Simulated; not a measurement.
Values are calculated unless marked as measured or tabulated.
Pa61+, 30 electrons, occupied as [Ne] 3s2 3p5.75 3d10 4s2 4f0.25 (fractional occupations, a model configuration).

Code: a radial shooting solver on a logarithmic mesh with Libxc functionals. Model: Dirac Kohn-Sham, PBEsol, spin-unpolarised, spherical densities, finite nucleus; open shells are shared between the two j in proportion to 2j + 1; Fermi nuclear charge, rms radius 5.6995 fm.

Energy parts (eV):
total: -654929.81
kinetic: 811857.56
electron-nucleus: -1562342.64
Hartree: 104133.55
exchange-correlation: -8578.27

Orbitals (lengths in bohr, moments of r in powers of bohr):
orbital      occ.  eigenvalue (eV)      <r^2>
1s1/2           2        -116400.3  0.0002703
2s1/2           2        -24663.48   0.003970
2p1/2           2        -23952.09   0.002736
2p3/2           4        -20308.06   0.003889
3s1/2           2        -8776.185    0.02477
3p1/2     1.91667        -8459.847    0.02215
3p3/2     3.83333        -7582.990    0.02764
3d3/2           4        -7091.812    0.02054
3d5/2           6        -6909.083    0.02198
4s1/2           2        -4356.709    0.09440
4f5/2    0.107143        -3409.360    0.07972
4f7/2    0.142857        -3387.807    0.08130

The highest occupied level is 4f7/2 at -3387.8 eV. The electron density at the nucleus is 5.723e+06 e/bohr^3. The density falls to 0.001 e/bohr^3 at r = 0.72 bohr.

Timing: the calculation behind this took 0.12 s (wall time) on one thread (processor not recorded).
